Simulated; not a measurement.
Results of a calculation; reference values are marked as such.
Kinetic energies: the exact non-interacting value of the Kohn-Sham orbitals and orbital-free approximations, in hartree. Species: S+ [Ne] 3s2 3p3; Bh [Rn] 5f14 6d5 7s2. Level of theory: non-relativistic Kohn-Sham, r2SCAN, spin-polarised, spherical densities, point nucleus; meta-GGA in the generalised Kohn-Sham scheme (a radial shooting solver on a logarithmic mesh with Libxc functionals). Every spin shell is full or empty, so the densities are truly spherical. Functionals are evaluated on that one density, not self-consistently.

functional           S+       Bh
exact           397.245  36733.7
Thomas-Fermi     368.53    35197
von Weizsacker   241.75    11791
TF + vW/5        416.88    37555
APBEK            398.64    36757
Thakkar          397.29    36425
Pearson          391.26    36461
PG1              496.32    40814
Ernzerhof        397.90    36572

Of two timed runs behind this, the shorter took 0.19 s of wall time and the longer 0.56 s, on one thread (processor not recorded).
